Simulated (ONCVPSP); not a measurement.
**Before and after: ONCV potential for Po (Z = 84)**

* Element: polonium (Po)
* Generator: ONCVPSP 4.0.1
* Type: optimised norm-conserving Vanderbilt (ONCV)
* Functional: LDA (Perdew-Wang 92)
* Relativity: fully relativistic
* Frozen core: [Kr] 4d10 4f14
* Valence charge: 24
* Reference configuration: 5s2 5p6 5d10 6s2 6p3 (charge +1)
* Partial waves: 5s+6s: rc 1.05 bohr, ncon 4, nbas 8, qcut 8.9 1/bohr, 2 projectors; 5p+6p: rc 1.25 bohr, ncon 4, nbas 7, qcut 8.5 1/bohr, 2 projectors; 5d: rc 1.70 bohr, ncon 4, nbas 8, qcut 7.5 1/bohr, 1 projector
* Local potential: polynomial inside 0.90 bohr (lpopt 5, dvloc0 1 Ha)
* Core correction: Teter function, fcfact 4.25, rcfact 1.35

Open shells are filled in proportion to 2j + 1.

Change: local potential polynomial inside 0.90 bohr (lpopt 5, dvloc0 -2.5 Ha).

Cutoffs: the cutoffs (Ha) at which the residual kinetic energy of the hardest occupied pseudo-wave falls to 1 and 0.1 mHa per electron; they do not see the model core or the augmentation charge, which bear on the density cutoff. Errors are all-electron minus pseudo energies relative to the spin-unpolarised reference configuration.

Q: Predict the effect on cutoff, ghosts and configuration errors.

A: The potential gets neither clearly harder nor softer (58 Ha and 154 Ha → 58 Ha and 154 Ha); a bound ghost appears in s, which as a rule spoils a file; the number of tests with a reliable result goes from 4 to 3; of the 3 tests that both files solve, the error grows in 2 and shrinks in 0 by more than 15 % and 0.3 meV (median size 0.6 → 1.0 meV); the range in which the d3/2 phases agree narrows (upper end at the end of the scan → 1.9). In the separable form a ghost depends on how the local part lies against the semilocal potential of the channel, so the choice of the local part can create or remove one.

```csv
quantity,base,changed
"cutoff, loose",58 Ha,58 Ha
"cutoff, tight",154 Ha,154 Ha
bound ghosts,none,s
GHOST(+) flags under 300 eV,s at 63.1 eV,p3/2 at 292.2 eV
tests with a reliable result,4 of 4,3 of 4
"error for 5s2 5p6 5d10 6s2 6p4, meV [ΔE -9.61 eV]",-0.6,-0.5
"error for 5s2 5p6 5d10 6s2 6p2, meV [ΔE 17.49 eV]",+0.6,+1.0
"error for 5s2 5p6 5d10 6s2 6p1, meV [ΔE 43.60 eV]",+0.6,+3.5
s: phases at 1.07 bohr within 0.05 rad from the reference energy up to (Ha; the scan ends near 5),n/a,to the end of the scan
p3/2: phases at 1.27 bohr within 0.05 rad from the reference energy up to (Ha; the scan ends near 5),4.8,4.7
p1/2: phases at 1.27 bohr within 0.05 rad from the reference energy up to (Ha; the scan ends near 5),to the end of the scan,to the end of the scan
d5/2: phases at 1.72 bohr within 0.05 rad from the reference energy up to (Ha; the scan ends near 5),1.7,1.6
d3/2: phases at 1.72 bohr within 0.05 rad from the reference energy up to (Ha; the scan ends near 5),to the end of the scan,1.9
"rms error of d²Exc/dni dnj with the model core, mHa",4.19,4.19
```

 A true bound ghost makes a file unfit for plane-wave use even where its test errors are small: the radial tests pick states by their node count and pass the ghost by.

The phases are scanned on a grid, which can step over a narrow ghost, so a range of agreement may be shorter than given.

Run times: two timed runs behind this took 19 s of wall time each, on one thread (processor not recorded).
